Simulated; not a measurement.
Values are calculated unless marked as measured or tabulated.
Orbital eigenvalues (eV) of the radon ion Rn74+, [Ne] 3s2, at several levels of relativity; Dirac values are averaged over j with weights 2j + 1. Spin-unpolarised spherical Kohn-Sham, PBE, point nucleus unless stated (finite: rms radius 5.6915 fm), a radial shooting solver on a logarithmic mesh with Libxc functionals. A level marked "c x" has the speed of light scaled by that factor.

shell	non-rel.	scalar-rel.	Dirac	Dirac, finite nucleus	change of magnitude, last against first (%)
1s	-94081	-105690	-105550	-105450	+12.08
2s	-21315	-24648	-24620	-24604	+15.43
2p	-20888	-21951	-22150	-22150	+6.04
3s	-9035.4	-10099	-10092	-10088	+11.64
3p (empty)	-8879.7	-9315.2	-9368.4	-9368.4	+5.50
4s (empty)	-4966.7	-5424.0	-5421.4	-5419.6	+9.12

Run times: 4 timed runs behind this needed 0.04 to 0.06 s of wall time each, on one thread (processor not recorded).
